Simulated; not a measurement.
Reactions of CH$_{9}$GeNSi, SMILES `[CH3][GeH]([NH2])[SiH3]`.

Calculated with an electronic-structure code (gas phase, PBE0-D4/def2-TZVP geometries, no zero-point term in ΔE). CCSD(T)/CBS adds triple-zeta CCSD(T) − MP2 to the extrapolated MP2 energy (def2 sets, frozen cores). This one scheme is used for every species. No spin–orbit coupling; open shells (•) take unrestricted orbitals. For Ge outer-core shells are correlated without core-valence functions, which leaves a few kJ/mol of doubt a bond. Scalar relativity is left out up to krypton. One conformer a species, not always the lowest.

```json
{"reaction": "`[CH3][GeH]([NH2])[SiH3]` → `C[SiH2][NH][GeH3]`", "CCSD/CBS(def2) (kJ/mol)": "-55", "HF/CBS(def2) (kJ/mol)": "-74"}
{"reaction": "`[CH3][GeH]([NH2])[SiH3]` → `[CH3][GeH][NH2]`• + `[SiH3]`•", "CCSD/CBS(def2) (kJ/mol)": "307", "HF/CBS(def2) (kJ/mol)": "215"}
{"reaction": "`[CH3][GeH]([NH2])[SiH3]` + `B[Si](C)(F)[SiH3]` → `C[Si](F)([SiH3])[SiH3]` + `[BH2][GeH]([CH3])[NH2]`", "CCSD/CBS(def2) (kJ/mol)": "9", "HF/CBS(def2) (kJ/mol)": "9"}
{"reaction": "`[CH3][GeH]([NH2])[SiH3]` → `NC[SiH2][GeH3]`", "CCSD/CBS(def2) (kJ/mol)": "84", "HF/CBS(def2) (kJ/mol)": "83"}
{"reaction": "`[CH3][GeH]([NH2])[SiH3]` → `[CH3][GeH2][SiH2]N`", "CCSD/CBS(def2) (kJ/mol)": "-38", "HF/CBS(def2) (kJ/mol)": "-39"}
{"reaction": "`[CH3][GeH]([NH2])[SiH3]` + `[AlH2][SH]` → `[CH3][GeH]([NH2])[SH]` + `[AlH2][SiH3]`", "CCSD/CBS(def2) (kJ/mol)": "74", "HF/CBS(def2) (kJ/mol)": "68"}
{"reaction": "`[CH3][GeH]([NH2])[SiH3]` + CH₄ → `[CH3][GeH]([CH3])[SiH3]` + NH₃", "CCSD/CBS(def2) (kJ/mol)": "16", "HF/CBS(def2) (kJ/mol)": "26"}
{"reaction": "`[CH3][GeH]([NH2])[SiH3]` + `O[SiH](F)CS` → `[NH2][GeH]([F])[SiH3]` + `C[SiH](O)CS`", "CCSD/CBS(def2) (kJ/mol)": "64", "HF/CBS(def2) (kJ/mol)": "59"}
{"reaction": "`[CH3][GeH]([NH2])[SiH3]` + `[BH2][AlH2]` → `[BH2][GeH]([CH3])[NH2]` + `[AlH2][SiH3]`", "CCSD/CBS(def2) (kJ/mol)": "-6", "HF/CBS(def2) (kJ/mol)": "-5"}
{"reaction": "`[CH3][GeH]([NH2])[SiH3]` → `[CH3][GeH2][NH][SiH3]`", "CCSD/CBS(def2) (kJ/mol)": "-46", "HF/CBS(def2) (kJ/mol)": "-63"}
```

Question: Give the CCSD(T)/CBS values in the same order. (An estimate is asked.)

Answer: the program gave: -52, 313, 10, 84, -36, 75, 16, 63, -6, -43 kJ/mol.

Largest T1 diagnostic: 0.015, for `[SiH3]`•.

Wall-clock times of runs on species here (4 to 14 atoms): PBE0-D4/def2-TZVP relaxation (20 runs), 0.85 to 48 s each on 2 to 4 threads, plus one NVIDIA H100 GPU for 2 of the runs; PBE0-D4/def2-TZVP vibrational analysis (12 runs), 1.7 s to 3.4 min each on 2 to 4 threads. They ran on various AMD EPYC, Arm Neoverse and Intel Xeon processors (where recorded). Some hosts and some GPUs were shared, so the times are rough. The program was a development build.
